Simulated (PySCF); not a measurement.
Molecule: CF2Cl-CCl3 (SMILES FC(F)(Cl)C(Cl)(Cl)Cl).

Atoms are numbered as in `[F:1][C:2]([F:3])([Cl:4])[C:5]([Cl:6])([Cl:7])[Cl:8]`.

Spin–spin couplings on one PBE0-D3(BJ)/def2-SVP geometry, PySCF 2.14, gas phase, non-relativistic, equivalent pairs averaged; isotopes ¹⁹F, ¹³C; basis pcJ-1.

How do the couplings (Hz) change with the functional? Times are CPU seconds on shared hosts with different chips, so compare them loosely.

## Answers


| functional | functions | ¹J(F1,C2) | ¹J(C2,C5) | ²J(F1,F3) | ²J(F1,C5) | core-s |
| --- | --- | --- | --- | --- | --- | --- |
| HF | 232 | -245.0 | 121.2 | 281.7 | 50.2 | 70 |
| LDA | 232 | -387.6 | 58.8 | 11.1 | 28.2 | 34 |
| PBE | 232 | -402.2 | 69.9 | 27.8 | 34.0 | 54 |
| KT2 | 232 | -410.7 | 61.0 | -10.5 | 26.3 | 59 |
| B3LYP | 232 | -375.0 | 76.5 | 87.7 | 37.0 | 42 |
| PBE0 | 232 | -367.4 | 75.5 | 97.2 | 37.2 | 89 |
| B97-2 | 232 | -362.1 | 74.7 | 76.0 | 34.1 | 90 |
| BHandHLYP | 232 | -329.0 | 87.9 | 165.6 | 42.1 | 73 |
| CAM-B3LYP | 232 | -358.5 | 76.8 | 106.4 | 36.7 | 81 |
